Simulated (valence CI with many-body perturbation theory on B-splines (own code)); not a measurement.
**Forbidden lines of Fm49+**

Computed by configuration interaction combined with many-body perturbation theory (CI+MBPT): five valence electrons over a frozen Dirac-Fock core [Kr] 4d10, a basis of 7 s, 7 p, 7 d, 7 f, 4 g, 2 h functions for each j, with the one-electron correlation potential Σ1, the two-electron term Σ2, the three-electron term Σ3, Breit, model QED; selected CI, second order for the rest (own B-spline code, finite nucleus).

The last digits are not significant, and no measured levels were compared; by estimate large intervals hold to a few tenths of a per cent, small ones and those within an open d or f shell to about a per cent. Among the levels kept, up to 520 cm⁻¹ of a level comes from second order outside the variational space, and about a tenth of that is noise between levels of different J, which matters for small intervals. Only levels of the ground parity were solved; by the run's estimate the other parity begins above the list, which can be wrong where configurations are misplaced.

Lines 1 to 50 of 120 in falling wavelength, among levels below 57.994 eV, chosen from the decays that carry over 1 % of a level's rate. Wavelengths and rates use the calculated energies. Weak lines are less certain than strong ones. Lines between different terms over intervals too small for the method are left out, as are lines whose strength nearly cancels. Where a level lies close to another of its J and parity, the split of strength between their lines is uncertain. Branching is blank where the lifetime is uncertain.

Levels are named by their leading jj configuration (3d3/2^4 stands for four electrons in 3d with j = 3/2), which in mixed levels can hold well under half, so a name can repeat and another be missing. Letters in brackets count levels of one name in rising energy.

```
λ vac (nm)                         Upper                         Lower  Type   A (s⁻¹)  Branch %
      5490      (4f5/2^3 4f7/2^2) J=21/2      (4f5/2^3 4f7/2^2) J=19/2    M1  5.24e-02     100.0
      1774        (4f5/2^4 4f7/2) J=13/2    (4f5/2^4 4f7/2) J=11/2 [a]    M1  2.61e+00       2.1
      1011  (4f5/2^3 4f7/2^2) J=17/2 [b]  (4f5/2^3 4f7/2^2) J=15/2 [b]    M1  8.68e+00       8.3
     763.5    (4f5/2^4 4f7/2) J=11/2 [a]     (4f5/2^4 4f7/2) J=9/2 [a]    M1  4.26e+01     100.0
     628.8         (4f5/2^4 4f7/2) J=1/2     (4f5/2^4 4f7/2) J=3/2 [a]    M1  1.99e+02      95.2
     469.2     (4f5/2^4 4f7/2) J=3/2 [b]     (4f5/2^4 4f7/2) J=5/2 [b]    M1  1.01e+02       2.5
     434.9     (4f5/2^4 4f7/2) J=9/2 [b]     (4f5/2^4 4f7/2) J=7/2 [b]    M1  2.32e+02       5.9
     424.8        (4f5/2^4 4f7/2) J=13/2        (4f5/2^4 4f7/2) J=15/2    M1  1.24e+02      97.9
     362.3    (4f5/2^4 4f7/2) J=11/2 [b]     (4f5/2^4 4f7/2) J=9/2 [b]    M1  2.43e+02      12.1
     344.6      (4f5/2^3 4f7/2^2) J=19/2  (4f5/2^3 4f7/2^2) J=17/2 [a]    M1  3.50e+02      99.3
     276.5  (4f5/2^3 4f7/2^2) J=17/2 [b]  (4f5/2^3 4f7/2^2) J=17/2 [a]    M1  1.29e+01      12.4
     251.4     (4f5/2^4 4f7/2) J=9/2 [b]    (4f5/2^4 4f7/2) J=11/2 [a]    M1  2.47e+02       6.3
     244.6     (4f5/2^4 4f7/2) J=5/2 [b]     (4f5/2^4 4f7/2) J=7/2 [b]    M1  7.17e+02       3.0
     234.8   (4f5/2^3 4f7/2^2) J=7/2 [c]   (4f5/2^3 4f7/2^2) J=5/2 [a]    M1  1.15e+03       1.9
     203.2     (4f5/2^4 4f7/2) J=9/2 [a]     (4f5/2^4 4f7/2) J=7/2 [a]    M1  3.15e+03      99.8
     189.1     (4f5/2^4 4f7/2) J=9/2 [b]     (4f5/2^4 4f7/2) J=9/2 [a]    M1  3.18e+02       8.1
     188.9  (4f5/2^3 4f7/2^2) J=17/2 [b]  (4f5/2^3 4f7/2^2) J=15/2 [a]    M1  1.23e+01      11.8
     180.7  (4f5/2^3 4f7/2^2) J=13/2 [c]  (4f5/2^3 4f7/2^2) J=11/2 [a]    M1  1.36e+03       2.9
     162.4   (4f5/2^3 4f7/2^2) J=9/2 [c]   (4f5/2^3 4f7/2^2) J=9/2 [a]    M1  1.51e+03       2.3
     162.0    (4f5/2^4 4f7/2) J=11/2 [b]        (4f5/2^4 4f7/2) J=13/2    M1  9.10e+02      45.1
     149.8     (4f5/2^4 4f7/2) J=7/2 [b]     (4f5/2^4 4f7/2) J=5/2 [a]    M1  6.02e+03      45.5
     148.4    (4f5/2^4 4f7/2) J=11/2 [b]    (4f5/2^4 4f7/2) J=11/2 [a]    M1  3.33e+02      16.5
     131.5  (4f5/2^3 4f7/2^2) J=13/2 [a]    (4f5/2^4 4f7/2) J=11/2 [b]    M1  1.12e+03       1.1
     126.4     (4f5/2^4 4f7/2) J=7/2 [b]     (4f5/2^4 4f7/2) J=7/2 [a]    M1  3.33e+03      25.2
     124.3    (4f5/2^4 4f7/2) J=11/2 [b]     (4f5/2^4 4f7/2) J=9/2 [a]    M1  5.30e+02      26.3
     119.5   (4f5/2^3 4f7/2^2) J=9/2 [d]   (4f5/2^3 4f7/2^2) J=9/2 [a]    M1  2.20e+03       2.0
     103.0  (4f5/2^3 4f7/2^2) J=11/2 [a]     (4f5/2^4 4f7/2) J=9/2 [b]    M1  2.58e+03       2.1
     99.82     (4f5/2^4 4f7/2) J=5/2 [b]     (4f5/2^4 4f7/2) J=3/2 [a]    M1  4.91e+03      20.5
     97.95     (4f5/2^4 4f7/2) J=9/2 [b]     (4f5/2^4 4f7/2) J=7/2 [a]    M1  3.15e+03      79.8
     97.90   (4f5/2^3 4f7/2^2) J=3/2 [b]     (4f5/2^4 4f7/2) J=3/2 [b]    M1  7.84e+03       9.6
     97.29   (4f5/2^3 4f7/2^2) J=7/2 [b]     (4f5/2^4 4f7/2) J=5/2 [b]    M1  3.04e+03       5.8
     97.02   (4f5/2^3 4f7/2^2) J=9/2 [b]    (4f5/2^4 4f7/2) J=11/2 [b]    M1  4.22e+03       4.3
     94.71     (4f5/2^4 4f7/2) J=3/2 [b]         (4f5/2^4 4f7/2) J=1/2    M1  5.96e+02      14.5
     93.50   (4f5/2^3 4f7/2^2) J=5/2 [b]     (4f5/2^4 4f7/2) J=5/2 [b]    M1  5.59e+03       3.5
     92.91     (4f5/2^4 4f7/2) J=5/2 [b]     (4f5/2^4 4f7/2) J=5/2 [a]    M1  2.94e+03      12.3
     91.13   (4f5/2^3 4f7/2^2) J=7/2 [c]     (4f5/2^4 4f7/2) J=5/2 [b]    M1  9.02e+02       1.5
     84.25  (4f5/2^3 4f7/2^2) J=11/2 [b]    (4f5/2^4 4f7/2) J=11/2 [b]    M1  1.54e+03       3.7
     83.34     (4f5/2^4 4f7/2) J=5/2 [b]     (4f5/2^4 4f7/2) J=7/2 [a]    M1  2.76e+03      11.5
     82.86   (4f5/2^3 4f7/2^2) J=7/2 [b]     (4f5/2^4 4f7/2) J=9/2 [b]    M1  4.41e+03       8.4
     82.31     (4f5/2^4 4f7/2) J=3/2 [b]     (4f5/2^4 4f7/2) J=3/2 [a]    M1  6.90e+02      16.7
     81.00   (4f5/2^3 4f7/2^2) J=3/2 [b]     (4f5/2^4 4f7/2) J=5/2 [b]    M1  1.50e+04      18.5
     80.93   (4f5/2^3 4f7/2^2) J=7/2 [a]     (4f5/2^4 4f7/2) J=7/2 [b]    M1  1.92e+04       9.9
     78.31  (4f5/2^3 4f7/2^2) J=15/2 [a]        (4f5/2^4 4f7/2) J=13/2    M1  1.25e+04      11.2
     77.55     (4f5/2^4 4f7/2) J=3/2 [b]     (4f5/2^4 4f7/2) J=5/2 [a]    M1  5.12e+02      12.4
     76.52   (4f5/2^3 4f7/2^2) J=9/2 [b]     (4f5/2^4 4f7/2) J=9/2 [b]    M1  3.71e+04      38.2
     76.49   (4f5/2^3 4f7/2^2) J=9/2 [a]     (4f5/2^4 4f7/2) J=9/2 [a]    M1  2.14e+04       8.9
     74.78  (4f5/2^3 4f7/2^2) J=11/2 [c]    (4f5/2^4 4f7/2) J=11/2 [b]    M1  6.02e+04          
     74.65   (4f5/2^3 4f7/2^2) J=9/2 [d]    (4f5/2^4 4f7/2) J=11/2 [b]    M1  6.30e+03       5.8
     73.06  (4f5/2^3 4f7/2^2) J=11/2 [a]    (4f5/2^4 4f7/2) J=11/2 [a]    M1  4.35e+04      35.6
     72.58  (4f5/2^3 4f7/2^2) J=13/2 [a]        (4f5/2^4 4f7/2) J=13/2    M1  6.29e+04      63.0
```

Timing: the run behind this took 12 min (wall time) on one thread of Intel Xeon Platinum 8259CL (Skylake/Cascade Lake). The host was shared with other jobs.
